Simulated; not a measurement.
A nudged elastic band was laid between two geometries of CH$_{6}$GeOSi (10 atoms, charge 0, multiplicity 1).

Computed with RKS PBE-D4/def2-SVP.

```yaml
movable_images: 9
climbing_image: yes
spring: 5.0 eV/Å²
optimiser: quadratic models (default)
start_path: through a guess of the saddle point
force_threshold: 0.05 eV/Å
iteration_limit: 60
end_points: relaxed
```

Initial state:

```xyz
10
Properties=species:S:1:pos:R:3
C -1.474 0.366 -0.959
Ge -0.399 -0.362 0.511
O 1.240 -1.058 -0.233
Si 1.812 0.109 0.860
H -0.946 1.211 -1.437
H -2.456 0.713 -0.580
H -1.638 -0.434 -1.709
H -1.121 -1.537 1.232
H 2.591 -0.383 2.049
H 2.474 1.324 0.269
```

Final state:

```xyz
10
Properties=species:S:1:pos:R:3
C -1.318 0.457 -0.827
Ge -0.296 -0.236 0.720
O 1.549 -0.537 -0.121
Si 1.826 0.726 1.338
H -0.937 1.450 -1.137
H -2.380 0.574 -0.530
H -1.280 -0.248 -1.681
H -0.715 -1.738 0.892
H 2.032 -0.443 2.324
H 1.602 -0.059 -0.974
```

**Question.** Which bonds break or form, and what moves?

**Answer.** Bonds broken: Si4–H10. Bonds formed: O3–H10.

**Question.** Give the energies along the band, and the barrier.

**Answer.** It converged. The highest image is number 5 of 0 to 10, 2.22 eV above the first end and 1.53 eV above the last; the last end lies 0.69 eV above the first. A vibrational analysis at the climbing image gives one clearly imaginary mode, 1312i cm⁻¹: a first-order saddle point. The orbitals stay closed-shell, which can raise the energy where a bond breaks towards radicals; this wasn't checked here.

| image | path coordinate (Å) | energy (eV) | Si4–H10 (Å) | O3–H10 (Å) |
| --- | --- | --- | --- | --- |
| 0 | 0.00 | 0.00 | 1.51 | 2.73 |
| 1 | 0.34 | 0.03 | 1.50 | 2.67 |
| 2 | 0.68 | 0.25 | 1.49 | 2.45 |
| 3 | 1.02 | 0.87 | 1.48 | 2.13 |
| 4 | 1.37 | 1.73 | 1.49 | 1.80 |
| 5 | 1.71 | 2.22 | 1.58 | 1.44 |
| 6 | 2.02 | 1.66 | 1.77 | 1.09 |
| 7 | 2.33 | 1.12 | 2.04 | 0.99 |
| 8 | 2.64 | 0.81 | 2.28 | 0.98 |
| 9 | 2.95 | 0.70 | 2.43 | 0.98 |
| 10 | 3.26 | 0.69 | 2.45 | 0.98 |

**Question.** What is the geometry of the highest image?

**Answer.** 
```xyz
10
Properties=species:S:1:pos:R:3:forces:R:3
C -1.458 0.425 -0.925 0.00 -0.01 0.01
Ge -0.265 -0.330 0.433 -0.01 0.01 -0.02
O 1.400 -0.829 -0.277 0.00 -0.01 0.00
Si 1.767 0.516 1.186 0.00 0.01 0.00
H -0.991 1.324 -1.368 0.00 0.00 0.00
H -2.428 0.703 -0.469 0.00 0.00 0.00
H -1.632 -0.328 -1.720 0.00 0.00 0.00
H -0.765 -1.626 1.117 0.00 0.00 0.00
H 2.297 -0.295 2.363 0.00 0.00 0.00
H 2.159 0.389 -0.336 0.00 0.00 0.00
```

**Question.** What are the harmonic wavenumbers there?

**Answer.** 1312i, 86, 123, 144, 267, 366, 511, 570, 593, 605, 641, 651, 765, 805, 837, 1195, 1376, 1379, 1914, 2042, 2082, 2987, 3095, 3109 cm⁻¹.

Run time: 3.2 min on 2 threads of Arm Neoverse V1, with other jobs on the host, peak memory 0.15 GiB.
